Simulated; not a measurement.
The same redistribution along the group B, Ga, In.

Calculated with an electronic-structure code (gas phase, PBE0-D4/def2-TZVP geometries, no zero-point term in ΔE). CCSD(T)/CBS is the MP2 limit (def2-TZVPP, def2-QZVPP) plus CCSD(T) − MP2 in def2-TZVPP, frozen cores. Functionals use def2-TZVPP. Elements past krypton have def2 core potentials. For Ga, In, Nb outer-core shells are correlated without core-valence functions, which leaves a few kJ/mol of doubt a bond. Scalar relativity is left out up to krypton.

```
                                                                                                   reaction  r2SCAN-D4 (kJ/mol)  MP2/CBS(def2) (kJ/mol)  PBE0-D4 (kJ/mol)  LDA (SPW92) (kJ/mol)
                    `CB(C)[SiH3]` + `[F][Nb](=[S])([Cl])[Cl]` → `CB([SiH3])Cl` + `[CH3][Nb]([F])(=[S])[Cl]`                  69                      73                66                    68
`[CH3][Ga]([CH3])[SiH3]` + `[F][Nb](=[S])([Cl])[Cl]` → `[CH3][Ga]([SiH3])[Cl]` + `[CH3][Nb]([F])(=[S])[Cl]`                  11                      22                10                    18
`[CH3][In]([CH3])[SiH3]` + `[F][Nb](=[S])([Cl])[Cl]` → `[CH3][In]([SiH3])[Cl]` + `[CH3][Nb]([F])(=[S])[Cl]`                  -3                       7                -4                     5
```

(1) Give the CCSD(T)/CBS values in the same order. (Best estimate.)

Largest T1 diagnostic: 0.023, for `[CH3][Nb]([F])(=[S])[Cl]`.

Answers

(1) The calculation gave: 63, 10, -5 kJ/mol.

Wall-clock times of runs on species here (5 to 13 atoms): PBE0-D4/def2-TZVPP single point (8 runs), 1.7 to 6.5 s each; MP2/def2-QZVPP single point (8 runs), 12 to 53 s each; PBE0-D4/def2-TZVP relaxation (8 runs), 11 s to 4.2 min each; CCSD(T)/def2-TZVPP single point (8 runs), 52 s to 5.3 min each. They ran on 2 to 4 threads of various AMD EPYC, Arm Neoverse and Intel Xeon processors (where recorded). Some hosts were shared with other jobs. The program was a development build.
